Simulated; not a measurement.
An input meant for Ga₄Sb₄H₁₄, a cluster cut from wurtzite GaSb (hydrogen-capped) (charge 0, singlet; scaled by 1.05).

```yaml
crystal:
  periodic: [false, false, false]
  atoms:
    - {symbol: Ga, position_ang: [-2.386674, -1.376068, -1.626251]}
    - {symbol: Sb, position_ang: [-2.151947, -1.247455, 1.258026]}
    - {symbol: Ga, position_ang: [2.377667, -1.380634, -1.632860]}
    - {symbol: Sb, position_ang: [-0.003942, -0.005986, -2.223301]}
    - {symbol: Sb, position_ang: [2.156117, -1.245730, 1.252094]}
    - {symbol: Ga, position_ang: [0.003579, 0.003805, 2.561369]}
    - {symbol: Ga, position_ang: [-0.001027, 2.745348, -1.639919]}
    - {symbol: Sb, position_ang: [-0.001440, 2.489515, 1.245446]}
    - {symbol: H, position_ang: [-2.255900, -2.997411, -1.941729]}
    - {symbol: H, position_ang: [-3.721185, -0.440116, -1.925112]}
    - {symbol: H, position_ang: [-2.273623, -2.859094, 2.056025]}
    - {symbol: H, position_ang: [-3.611063, -0.546247, 2.050732]}
    - {symbol: H, position_ang: [2.239595, -3.003374, -1.938278]}
    - {symbol: H, position_ang: [3.713296, -0.451052, -1.945562]}
    - {symbol: H, position_ang: [-0.005810, -0.011437, -4.029308]}
    - {symbol: H, position_ang: [2.272213, -2.860259, 2.045285]}
    - {symbol: H, position_ang: [3.618977, -0.552495, 2.044939]}
    - {symbol: H, position_ang: [0.005424, 0.009529, 4.216351]}
    - {symbol: H, position_ang: [-1.474068, 3.437892, -1.950276]}
    - {symbol: H, position_ang: [1.473333, 3.435353, -1.949804]}
    - {symbol: H, position_ang: [-1.339573, 3.401950, 2.036574]}
    - {symbol: H, position_ang: [1.332031, 3.408188, 2.037344]}
basis:
  gaussian: {orbitals: def2-mTZVPP, fitting: {mean_field: cc-pVTZ-jkfit}}
magnetization: {spin_polarized: true, initial_magnetization: 0}
hamiltonian: {xc: {name: PBE0-DH}}
scf: {omitted_lower_state_checks: [starts]}
output: {forces: true}
```

```sh
$ dft run in.yaml --threads 2 --pin off --events-out ev --progress --plain --max-ram 20480MiB --backend cuda --devices 0, --max-vram 18GiB
```

Problem. Predict how the program answers.

Solution. The input was rejected before any iteration.
```
Functional definition: PBE0-DH
Error: [file] the basis set cc-pVTZ-JKFIT has no functions for Sb
```

The run behind this (22 atoms in its input) lasted 1.1 s of wall time on one NVIDIA H100 GPU, with 2 threads of AMD EPYC 7R13. The host and GPU were shared, so the time is rough. The program was a development build.
